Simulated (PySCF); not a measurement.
From one molecule to another.

First species: C8H4N2S.
InChI=1S/C8H4N2S/c1-2-6-4-3-5-7-8(6)9-10-11-7/h1,3-5H

Second species: C5H10O4Si.
Numbering: `[CH3:1][CH2:2][CH2:3][O:4][C:5](=[O:6])[C:7](=[O:8])[O:9][SiH3:10]` (hydrogens: H11, H12, H13 on C1; H14, H15 on C2; H16, H17 on C3; H18, H19, H20 on Si10)

Levels: PBE0/pcSseg-1 for HOMO energy, LUMO energy and HOMO–LUMO gap. Geometries: GFN2-xTB. All species are isolated and taken at one optimised geometry, non-relativistic unless stated. Electronic properties by PySCF.

```csv
property,column X,column Y
HOMO energy,-7.12 eV,-7.95 eV
LUMO energy,-2.23 eV,-1.43 eV
HOMO–LUMO gap,4.89 eV,6.52 eV
```

(1) Which column belongs to which species?

(2) How does each property change from the first species to the second?

## Answers

(1) Column X is the first species and column Y the second. The first has 15 atoms and 82 electrons, the second 20 and 86.

(2) HOMO energy -0.83 eV; LUMO energy +0.80 eV; HOMO–LUMO gap +1.63 eV.

Of two timed runs behind this (PBE0/pcSseg-1 NMR shielding; inputs of 15 to 20 atoms), the shorter took 48 s of wall time and the longer 90 s, on one thread (processor not recorded).
